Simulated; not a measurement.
Pr4+, 55 electrons, occupied as [Kr] 4d10 4f1.5 5s2 5p5.5 (fractional occupations, a model configuration).

All-electron calculation, scalar-relativistic Kohn-Sham, exchange-only B88, spin-polarised, spherical densities, finite nucleus; open shells are filled with parallel spins first (spin-orbit coupling, left out, can overturn this in heavy ions); Fermi nuclear charge, rms radius 4.8919 fm. Program: a radial shooting solver on a logarithmic mesh with Libxc functionals.

Energy parts (eV):
total: -251206.78
kinetic: 266868.61
electron-nucleus: -606989.38
Hartree: 94683.20
exchange: -5769.20

Orbitals (lengths in bohr, moments of r in powers of bohr; <r^-3> diverges for s and p1/2; r(90%) holds 90 % of the orbital's charge):
1s up: occ. 1; eigenvalue (eV) -41863.75; r(90%) 0.0435; <r> 0.02409; <r^2> 0.0007896
1s down: occ. 1; eigenvalue (eV) -41863.72; r(90%) 0.0435; <r> 0.02409; <r^2> 0.0007896
2s up: occ. 1; eigenvalue (eV) -6774.428; r(90%) 0.159; <r> 0.1031; <r^2> 0.01253
2s down: occ. 1; eigenvalue (eV) -6774.406; r(90%) 0.159; <r> 0.1031; <r^2> 0.01253
2p up: occ. 3; eigenvalue (eV) -6067.123; r(90%) 0.147; <r> 0.09054; <r^2> 0.01001; <r^-3> 8484
2p down: occ. 3; eigenvalue (eV) -6067.090; r(90%) 0.147; <r> 0.09054; <r^2> 0.01001; <r^-3> 8484
3s up: occ. 1; eigenvalue (eV) -1499.451; r(90%) 0.400; <r> 0.2724; <r^2> 0.08480
3s down: occ. 1; eigenvalue (eV) -1498.944; r(90%) 0.400; <r> 0.2724; <r^2> 0.08476
3p up: occ. 3; eigenvalue (eV) -1275.417; r(90%) 0.405; <r> 0.2705; <r^2> 0.08482; <r^-3> 1712
3p down: occ. 3; eigenvalue (eV) -1274.908; r(90%) 0.405; <r> 0.2705; <r^2> 0.08477; <r^-3> 1713
3d up: occ. 5; eigenvalue (eV) -960.5531; r(90%) 0.387; <r> 0.2476; <r^2> 0.07221; <r^-3> 234.1
3d down: occ. 5; eigenvalue (eV) -960.1511; r(90%) 0.387; <r> 0.2475; <r^2> 0.07215; <r^-3> 234.3
4s up: occ. 1; eigenvalue (eV) -335.8777; r(90%) 0.891; <r> 0.6206; <r^2> 0.4344
4s down: occ. 1; eigenvalue (eV) -334.4495; r(90%) 0.891; <r> 0.6205; <r^2> 0.4342
4p up: occ. 3; eigenvalue (eV) -262.3925; r(90%) 0.954; <r> 0.6565; <r^2> 0.4897; <r^-3> 374.0
4p down: occ. 3; eigenvalue (eV) -260.9517; r(90%) 0.954; <r> 0.6563; <r^2> 0.4894; <r^-3> 374.1
4d up: occ. 5; eigenvalue (eV) -157.1687; r(90%) 1.08; <r> 0.7198; <r^2> 0.6000; <r^-3> 42.39
4d down: occ. 5; eigenvalue (eV) -155.7005; r(90%) 1.08; <r> 0.7194; <r^2> 0.5995; <r^-3> 42.42
5s up: occ. 1; eigenvalue (eV) -79.2189; r(90%) 2.05; <r> 1.436; <r^2> 2.305
5s down: occ. 1; eigenvalue (eV) -77.8872; r(90%) 2.06; <r> 1.442; <r^2> 2.326
5p up: occ. 3; eigenvalue (eV) -59.7825; r(90%) 2.33; <r> 1.622; <r^2> 2.953; <r^-3> 61.89
5p down: occ. 2.5; eigenvalue (eV) -58.6283; r(90%) 2.35; <r> 1.632; <r^2> 2.994; <r^-3> 60.69
4f up: occ. 1.5; eigenvalue (eV) -45.4035; r(90%) 1.60; <r> 0.9554; <r^2> 1.144; <r^-3> 5.310
4f down: occ. 0; eigenvalue (eV) -43.9319; r(90%) 1.61; <r> 0.9602; <r^2> 1.159; <r^-3> 5.297
5d up: occ. 0; eigenvalue (eV) -34.6707; r(90%) 3.10; <r> 2.115; <r^2> 5.073; <r^-3> 4.945
5d down: occ. 0; eigenvalue (eV) -33.9132; r(90%) 3.15; <r> 2.144; <r^2> 5.210; <r^-3> 4.741
6s up: occ. 0; eigenvalue (eV) -29.2011; r(90%) 4.33; <r> 3.084; <r^2> 10.57
6s down: occ. 0; eigenvalue (eV) -28.8731; r(90%) 4.36; <r> 3.109; <r^2> 10.74

The highest occupied level is 4f up at -45.404 eV. The spin density at the nucleus is -0.492 e/bohr^3 (1s -0.203, 2s -0.056, 3s -2.435, 4s -0.181, 5s 2.383). Spin moment in Bohr magnetons: 2. Summed over all electrons, <r^2> = 33.98 bohr^2, which gives a Langevin (diamagnetic) susceptibility term of -26.9 x 10^-6 cm^3/mol.

The calculation behind this took 0.27 s of wall time on one thread (processor not recorded).
